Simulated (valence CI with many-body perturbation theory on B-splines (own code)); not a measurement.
**Hs103+: electric-dipole lines**

Method: valence CI with perturbative core correlation (CI+MBPT): three valence electrons over a frozen Dirac-Fock core [He], a basis of 11 s, 11 p, 10 d, 8 f, 5 g, 2 h functions for each j, with the one-electron correlation potential Σ1 (screened to all orders), the two-electron term Σ2, the three-electron term Σ3, Breit, model QED; selected single and double excitations, second order for the rest, scaled by the run's own slope (own B-spline code, finite nucleus).

No measured spectrum was set against this ion. As an estimate, large intervals hold to a few tenths of a per cent, small ones and those within an open d or f shell to about a per cent.

Lines 151 to 200 of 589 in falling wavelength, among levels below 3188.1 Ry, chosen from the strongest by gf and those to the six lowest levels. Wavelengths and rates use the calculated energies. Electric multipoles are in the length gauge with retardation, E1 and E2 with the static RPA response of the core. Weak lines are less certain than strong ones. Lines between different terms over intervals too small for the method are left out, as are lines whose strength nearly cancels. The highest levels of a list are the least certain.

Levels are named by their leading jj configuration (3d3/2^4 stands for four electrons in 3d with j = 3/2), which in mixed levels can hold well under half, so a name can repeat and another be missing. Letters in brackets count levels of one name in rising energy.

```
λ vac (nm)                          Upper                       Lower   A (s⁻¹)  S (a.u.)
    0.4241             (2p1/2^2 5s) J=1/2       (2p1/2^2 4p3/2) J=3/2  1.53e+14  1.15e-02
    0.4241            (2s 2p1/2 5s) J=3/2  (2s 2p1/2 4p3/2) J=3/2 [b]  3.46e+13  5.21e-03
    0.4241  (2p1/2 2p3/2 3p3/2) J=5/2 [b]      (2p1/2 2p3/2 3s) J=5/2  4.75e+13  1.07e-02
    0.4240         (2s 2p1/2 5p1/2) J=3/2      (2s 2p1/2 4d3/2) J=5/2  6.11e+13  9.20e-03
    0.4240     (2s 2p1/2 5p1/2) J=1/2 [b]      (2s 2p1/2 4d3/2) J=1/2  3.67e+13  2.76e-03
    0.4240             (2s^2 5p1/2) J=1/2          (2s^2 4d3/2) J=3/2  8.53e+13  6.42e-03
    0.4238            (2s 2p1/2 5s) J=3/2      (2s 2p1/2 4p3/2) J=5/2  1.17e+14  1.75e-02
    0.4236        (2s 2p1/2 5s) J=1/2 [a]  (2s 2p1/2 4p3/2) J=3/2 [a]  1.56e+14  1.17e-02
    0.4235     (2s 2p1/2 5p1/2) J=1/2 [b]  (2s 2p1/2 4d3/2) J=3/2 [b]  4.69e+13  3.52e-03
    0.4232                (2s^2 5s) J=1/2          (2s^2 4p3/2) J=3/2  1.57e+14  1.18e-02
    0.4232     (2s 2p1/2 3p3/2) J=3/2 [b]         (2s 2p1/2 3s) J=3/2  4.37e+13  6.53e-03
    0.4231        (2s 2p1/2 5s) J=1/2 [b]      (2s 2p1/2 4p3/2) J=1/2  6.86e+13  5.13e-03
    0.4231  (2p1/2 2p3/2 3p3/2) J=3/2 [b]  (2p1/2 2p3/2 3s) J=3/2 [a]  3.91e+13  5.85e-03
    0.4231     (2s 2p3/2 3p3/2) J=3/2 [b]         (2s 2p3/2 3s) J=1/2  5.40e+13  8.07e-03
    0.4230        (2s 2p1/2 5s) J=1/2 [b]  (2s 2p1/2 4p3/2) J=3/2 [b]  8.76e+13  6.54e-03
    0.4220     (2s 2p3/2 3p3/2) J=1/2 [b]         (2s 2p3/2 3s) J=1/2  7.90e+13  5.86e-03
    0.4202     (2s 2p3/2 3p3/2) J=5/2 [a]         (2s 2p3/2 3s) J=5/2  5.34e+13  1.17e-02
    0.4194  (2p1/2 2p3/2 3p3/2) J=1/2 [b]  (2p1/2 2p3/2 3s) J=3/2 [b]  7.28e+13  5.30e-03
    0.4109     (2s 2p3/2 3p3/2) J=5/2 [b]     (2s 2p3/2 3s) J=3/2 [a]  9.49e+12  1.95e-03
    0.3827         (2s 2p1/2 5p3/2) J=1/2      (2s 2p1/2 4d5/2) J=3/2  3.30e+13  1.83e-03
    0.3826     (2s 2p1/2 5p3/2) J=3/2 [b]  (2s 2p1/2 4d5/2) J=5/2 [b]  2.88e+13  3.18e-03
    0.3824          (2p1/2^2 5p3/2) J=3/2       (2p1/2^2 4d5/2) J=5/2  3.41e+13  3.76e-03
    0.3823     (2s 2p1/2 5p3/2) J=3/2 [a]  (2s 2p1/2 4d5/2) J=5/2 [a]  3.40e+13  3.75e-03
    0.3822             (2s^2 5p3/2) J=3/2          (2s^2 4d5/2) J=5/2  3.39e+13  3.73e-03
    0.3820         (2s 2p1/2 5p3/2) J=5/2      (2s 2p1/2 4d5/2) J=7/2  3.03e+13  5.00e-03
    0.3728         (2s 2p1/2 5g7/2) J=5/2      (2s 2p1/2 4f7/2) J=5/2  1.58e+13  2.43e-03
    0.3727          (2p1/2^2 5g7/2) J=7/2       (2p1/2^2 4f7/2) J=7/2  1.74e+13  3.55e-03
    0.3727     (2s 2p1/2 5g7/2) J=7/2 [b]  (2s 2p1/2 4f7/2) J=7/2 [b]  1.51e+13  3.09e-03
    0.3726     (2s 2p1/2 5g7/2) J=7/2 [a]  (2s 2p1/2 4f7/2) J=7/2 [a]  1.73e+13  3.54e-03
    0.3726             (2s^2 5g7/2) J=7/2          (2s^2 4f7/2) J=7/2  1.73e+13  3.54e-03
    0.3725         (2s 2p1/2 5g7/2) J=9/2      (2s 2p1/2 4f7/2) J=9/2  1.65e+13  4.21e-03
    0.3690         (2s 2p1/2 5g9/2) J=7/2      (2s 2p1/2 4f7/2) J=5/2  4.65e+14  9.23e-02
    0.3688          (2p1/2^2 5g9/2) J=9/2       (2p1/2^2 4f7/2) J=7/2  4.96e+14  1.23e-01
    0.3688     (2s 2p1/2 5g9/2) J=9/2 [b]  (2s 2p1/2 4f7/2) J=7/2 [b]  4.71e+14  1.17e-01
    0.3688         (2s 2p1/2 5g9/2) J=7/2  (2s 2p1/2 4f7/2) J=7/2 [b]  3.08e+13  6.10e-03
    0.3688     (2s 2p1/2 5g9/2) J=9/2 [a]  (2s 2p1/2 4f7/2) J=7/2 [a]  4.96e+14  1.23e-01
    0.3687             (2s^2 5g9/2) J=9/2          (2s^2 4f7/2) J=7/2  4.96e+14  1.23e-01
    0.3686        (2s 2p1/2 5g9/2) J=11/2      (2s 2p1/2 4f7/2) J=9/2  4.96e+14  1.47e-01
    0.3686     (2s 2p1/2 5g9/2) J=9/2 [b]      (2s 2p1/2 4f7/2) J=9/2  2.47e+13  6.10e-03
    0.3658          (2p1/2^2 5f5/2) J=5/2       (2p1/2^2 4d5/2) J=5/2  2.07e+13  2.99e-03
    0.3655     (2s 2p1/2 5f5/2) J=5/2 [b]  (2s 2p1/2 4d5/2) J=5/2 [b]  1.53e+13  2.22e-03
    0.3653     (2s 2p1/2 5f5/2) J=5/2 [a]  (2s 2p1/2 4d5/2) J=5/2 [a]  2.04e+13  2.94e-03
    0.3650         (2s 2p1/2 5f5/2) J=7/2      (2s 2p1/2 4d5/2) J=7/2  1.92e+13  3.68e-03
    0.3649             (2s^2 5f5/2) J=5/2          (2s^2 4d5/2) J=5/2  2.05e+13  2.94e-03
    0.3603         (2s 2p1/2 5g7/2) J=5/2      (2s 2p1/2 4f5/2) J=3/2  4.40e+14  6.09e-02
    0.3601     (2s 2p1/2 5g7/2) J=7/2 [b]  (2s 2p1/2 4f5/2) J=5/2 [b]  4.54e+14  8.37e-02
    0.3601         (2s 2p1/2 5g7/2) J=5/2  (2s 2p1/2 4f5/2) J=5/2 [b]  5.42e+13  7.50e-03
    0.3601          (2p1/2^2 5g7/2) J=7/2       (2p1/2^2 4f5/2) J=5/2  4.95e+14  9.12e-02
    0.3601     (2s 2p1/2 5g7/2) J=7/2 [a]  (2s 2p1/2 4f5/2) J=5/2 [a]  4.95e+14  9.11e-02
    0.3600             (2s^2 5g7/2) J=7/2          (2s^2 4f5/2) J=5/2  4.94e+14  9.10e-02
```

The calculation behind this took 88 s of wall time on one thread of Arm Neoverse V1. The host was shared with other jobs, which can slow a run.
